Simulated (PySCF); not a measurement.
# Ra(NC)2: from a saddle point downhill

PySCF 2.14.0, RKS PBE0, Ra CRENBL with ECP78, N def2-SVP, C def2-SVP; non-relativistic Hamiltonian with scalar-relativistic core potentials where named; density fitting; no spin-orbit coupling. Relaxed within the symmetry of its start, the geometry (D∞h) is

```xyz
5

Ra    0.0000    0.0000    0.0000
N     0.0000    0.0000    2.6360
C     0.0000    0.0000    3.8175
N     0.0000    0.0000   -2.6360
C     0.0000    0.0000   -3.8175
```

and its lowest harmonic modes are -80, -80, -15, -15, -3, -3 cm⁻¹ (negative: unstable). It was moved along the lowest mode and relaxed again, within the group C2v that the move left.

(1) Where does it end, and how much lower?

(2) How do the contacts change?

No frequency check is given for the end, and other unstable modes may remain.

State: singlet.

Answers

(1) In C2v, 0.209 eV lower, after 11 steps:
```xyz
5

Ra    0.9275    0.0170    0.0000
N    -0.3352   -0.0061    2.2421
C    -0.3448   -0.0063    3.4238
N    -0.3352   -0.0061   -2.2421
C    -0.3448   -0.0063   -3.4238
```

(2) 
```tsv
contact	saddle (Å)	end (Å)
Ra1–N2 (NC)	2.636	2.573
Ra1–N4 (NC)	2.636	2.573
```

Time and hardware: 4 timed runs behind this (inputs of 5 atoms) took 9.2 to 25 s of wall time each, on 2 threads of Arm Neoverse V2. The hosts were shared, so the times are rough.
